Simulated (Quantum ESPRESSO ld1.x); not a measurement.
Md I, configuration [Rn] 5f13 7s1 7p1 (not the ground configuration). All-electron calculation, non-relativistic Kohn-Sham, LDA (Slater exchange, Perdew-Zunger correlation), spin-polarised, spherical densities, point nucleus; open shells are filled with parallel spins first; relativity is left out, which matters for an element this heavy. Program: ld1.x of Quantum ESPRESSO 7.5.

Normalised radial functions P(r) = r R(r), r in bohr:

| r | 5f down | 7s down | 7p down |
|---|---|---|---|
| 0.0006995 | 0.0000 | 0.0073 | 0.0001 |
| 0.0009828 | 0.0000 | 0.0100 | 0.0002 |
| 0.001381 | 0.0000 | 0.0135 | 0.0004 |
| 0.001921 | 0.0000 | 0.0177 | 0.0007 |
| 0.002698 | 0.0000 | 0.0229 | 0.0014 |
| 0.003791 | 0.0000 | 0.0285 | 0.0026 |
| 0.005326 | 0.0000 | 0.0333 | 0.0048 |
| 0.007483 | 0.0001 | 0.0354 | 0.0085 |
| 0.01051 | 0.0003 | 0.0315 | 0.0143 |
| 0.01477 | 0.0009 | 0.0176 | 0.0223 |
| 0.02075 | 0.0030 | -0.0079 | 0.0313 |
| 0.02887 | 0.0092 | -0.0383 | 0.0366 |
| 0.04055 | 0.0275 | -0.0568 | 0.0303 |
| 0.05698 | 0.0742 | -0.0355 | 0.0042 |
| 0.08005 | 0.1752 | 0.0299 | -0.0342 |
| 0.1125 | 0.3462 | 0.0794 | -0.0497 |
| 0.158 | 0.5348 | 0.0244 | -0.0050 |
| 0.222 | 0.5657 | -0.0922 | 0.0626 |
| 0.3119 | 0.2347 | -0.0693 | 0.0436 |
| 0.4338 | -0.3941 | 0.1030 | -0.0629 |
| 0.6095 | -0.9626 | 0.1283 | -0.0920 |
| 0.8563 | -1.0718 | -0.1071 | 0.0430 |
| 1.203 | -0.7950 | -0.2540 | 0.1705 |
| 1.69 | -0.4378 | -0.0645 | 0.1199 |
| 2.375 | -0.1834 | 0.2995 | -0.0893 |
| 3.336 | -0.0559 | 0.5238 | -0.3132 |
| 4.687 | -0.0113 | 0.4804 | -0.4251 |
| 6.52 | -0.0014 | 0.2870 | -0.3904 |
| 9.16 | -0.0001 | 0.1045 | -0.2499 |
| 12.87 | 0.0000 | 0.0201 | -0.1015 |
| 18.08 | 0.0000 | 0.0017 | -0.0234 |

5f down: eigenvalue -15.719 eV, 1 radial node at r = 0.357 bohr, <r> = 0.998 bohr, 90 % of the charge inside 1.58 bohr. 7s down (empty): eigenvalue -3.287 eV, 6 radial nodes at r = 0.0189, 0.0697, 0.169, 0.359, 0.749, 1.80 bohr, <r> = 4.45 bohr, 90 % of the charge inside 6.63 bohr. 7p down (empty): eigenvalue -1.146 eV, 5 radial nodes at r = 0.0593, 0.162, 0.361, 0.786, 2.09 bohr, <r> = 6.34 bohr, 90 % of the charge inside 9.69 bohr.

Time and hardware: the calculation behind this took 1.2 s of wall time on one thread (processor not recorded).
